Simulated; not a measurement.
Reactions of C5H10 (`C=CCCC`).

Computed with an electronic-structure code on PBE0-D4/def2-TZVP structures; ΔE is electronic, products minus reactants. CBS: MP2 limit from def2 TZ/QZ plus the TZ coupled-cluster correction, frozen cores. This one scheme is used for every species. DFT in def2-TZVPP. Elements past krypton have def2 core potentials. For Ga, I outer-core shells are correlated without core-valence functions, which leaves a few kJ/mol of doubt a bond. Scalar relativity is left out up to krypton. One conformer a species, not always the lowest.

```
                                                                  reaction  ωB97X-V (kJ/mol)  PBE-D4 (kJ/mol)  CCSD(T)/CBS(def2) (kJ/mol)
                                 `C=CCCC` + `NC(O)O` → `CNC(O)O` + `C=CCC`                33               35                          37
                                   `C=CCCC` + `C=CCO` → `C=CCOC=C` + `CCC`                 9                7                          17
                                     `C=CCCC` + `O=CO` → `C=CCOC=O` + `CC`                34               36                          39
                                           `C=CCCC` + H₂O → `C=CCCO` + CH₄                30               31                          41
                                       `C=CCCC` + `C=N` → `C=CN=C` + `CCC`                -3              -14                          -1
                             `C=CCCC` + `B[SiH2]O` → `B[SiH2]OCC` + `C=CC`                35               35                          42
                                            `C=CCCC` + HI → `C=CCI` + `CC`                 5               -5                          -3
                                   `C=CCCC` + `CCCCO` → `CCCCCCCO` + `C=C`                15               19                          14
                           `C=CCCC` + `OC(F)(F)F` → `CCOC(F)(F)F` + `C=CC`                23               27                          29
`C=CCCC` + `[OH][Ga]([SH])[O][SiH3]` → `C[O][Ga]([SH])[O][SiH3]` + `C=CCC`                57               57                          63
```

Largest T1 diagnostic: 0.016, for `O=CO`.

Wall times of runs on species here (2 to 24 atoms): PBE-D4/def2-TZVPP single point (27 runs), 0.25 to 17 s each on 2 to 4 threads, plus one NVIDIA H100 GPU for 3 of the runs; PBE0-D4/def2-TZVP vibrational analysis (21 runs), 0.8 s to 3.8 min each on 2 to 4 threads, plus one NVIDIA H100 GPU for one of the runs. They ran on various AMD EPYC, Arm Neoverse and Intel Xeon processors (where recorded). Some hosts and some GPUs were shared with other jobs. The program was a development build.
